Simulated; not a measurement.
Input:
A basis named .json is the Basis Set Exchange file of that set.

Input:
```yaml
crystal:
  periodic: [false, false, false]
  atoms:
    - {symbol: C, position_ang: [1.63556815, 0.05486500, 0.11520225]}
    - {symbol: C, position_ang: [0.46822139, -0.75086968, -0.32285805]}
    - {symbol: C, position_ang: [-0.84603114, -0.30944513, 0.29343822]}
    - {symbol: F, position_ang: [-1.13289994, 1.00675974, -0.08397059]}
    - {symbol: H, position_ang: [1.52258125, 1.11061883, 0.31659219]}
    - {symbol: H, position_ang: [2.63304960, -0.35995624, 0.09317250]}
    - {symbol: H, position_ang: [0.35432244, -0.70670829, -1.41792552]}
    - {symbol: H, position_ang: [0.61564495, -1.81003933, -0.08488482]}
    - {symbol: H, position_ang: [-0.80191164, -0.32928802, 1.38458103]}
    - {symbol: H, position_ang: [-1.67413743, -0.93276586, -0.05049448]}
basis:
  gaussian:
    orbitals: aug-cc-pVTZ
    fitting: {mean_field: def2-universal-jkfit, correlation: aug-cc-pVTZ-RIFIT.json}
magnetization: {spin_polarized: true, initial_magnetization: 1}
correlation: {method: mp2, electrons: outside_noble_gas}
```

Q: Predict the final energy.

A: -217.32367 Eh (RI-MP2/aug-cc-pVTZ). The basis has 322 functions.

It need not be the lowest isomer of its formula.
